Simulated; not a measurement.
Reactions of `N[SiH2]N[SiH](N)O`.

Gas-phase electronic energies from the program, PBE0-D4/def2-TZVP geometries. CCSD(T)/CBS adds triple-zeta CCSD(T) − MP2 to the extrapolated MP2 energy (def2 sets, frozen cores). This one scheme is used for every species. Functionals use def2-TZVPP. def2 core potentials past Kr. For Te outer-core shells are correlated without core-valence functions, which leaves a few kJ/mol of doubt a bond. One conformer a species, not always the lowest.

```tsv
reaction	CCSD(T)/CBS(def2) (eV)
`N[SiH2]N[SiH](N)O` + `N[SiH](O)F` → `N[Si@H](F)O[Si@@H](N)O` + `N[SiH2]N`	-0.49
`N[SiH2]N[SiH](N)O` + H₂Te → `N[SiH2][TeH]` + `N[SiH](N)O`	0.14
`N[SiH2]N[SiH](N)O` + H–F → `N[SiH](O)F` + `N[SiH2]N`	-0.73
`N[SiH2]N[SiH](N)O` + `N[SiH2]S` → `N[SiH2]S[SiH2]N` + `N[SiH](N)O`	0.00
`N[SiH2]N[SiH](N)O` + `N[SiH](F)S` → `N[Si@H](F)S[Si@@H](N)O` + `N[SiH2]N`	?
`N[SiH2]N[SiH](N)O` + `BNC` → `BN(C)[SiH2]N` + `N[SiH](N)O`	0.33
`N[SiH2]N[SiH](N)O` + `[SiH3]Cl` → `N[SiH2][SiH2]Cl` + `N[SiH](N)O`	?
`N[SiH2]N[SiH](N)O` + CH₃OH → `CO[SiH](N)O` + `N[SiH2]N`	-0.26
```

Fill in the missing values. (Estimate.)

The program gave: `N[SiH2]N[SiH](N)O` + `N[SiH](F)S` → `N[Si@H](F)S[Si@@H](N)O` + `N[SiH2]N`: +0.09 eV; `N[SiH2]N[SiH](N)O` + `[SiH3]Cl` → `N[SiH2][SiH2]Cl` + `N[SiH](N)O`: +0.89 eV.

Largest T1 diagnostic: 0.012, for `BNC`.

Wall-clock times of runs on species here (2 to 15 atoms): PBE0-D4/def2-TZVPP single point (18 runs), 0.15 to 9 s each on 2 to 4 threads, plus one NVIDIA H100 GPU for 4 of the runs; PBE0-D4/def2-TZVP vibrational analysis (13 runs), 1.2 s to 3.3 min each on 2 to 4 threads. They ran on various AMD EPYC and Arm Neoverse processors (where recorded). Some hosts and some GPUs were shared, so the times are rough. The program was a development build.
